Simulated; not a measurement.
Results of a calculation; reference values are marked as such.
Coulomb parameter of the 4f shell of the gadolinium ion Gd2+ in the model configuration [Xe] 4f6 5d1 6p1, as a second difference U = [E(n + 0.25) + E(n - 0.25) - 2 E(n)] / (0.25)^2 with all orbitals relaxed. "Bare": the charge of the atom changes with n. "Screened": the 6p shell takes up the change at fixed total charge, which measures U(4f,4f) + U(6p,6p) - 2 U(4f,6p). Level of theory: scalar-relativistic Kohn-Sham, PBE, spin-unpolarised, spherical densities, point nucleus (a radial shooting solver on a logarithmic mesh with Libxc functionals). Estimate both.

Answer. U(bare) = 18.512 eV, U(screened by 6p) = 9.545 eV, against the Slater integral F0(4f,4f) = 31.125 eV with frozen orbitals.

Time and hardware: 5 timed runs behind this needed 0.15 to 0.18 s of wall time each (median 0.17 s), on one thread (processor not recorded).
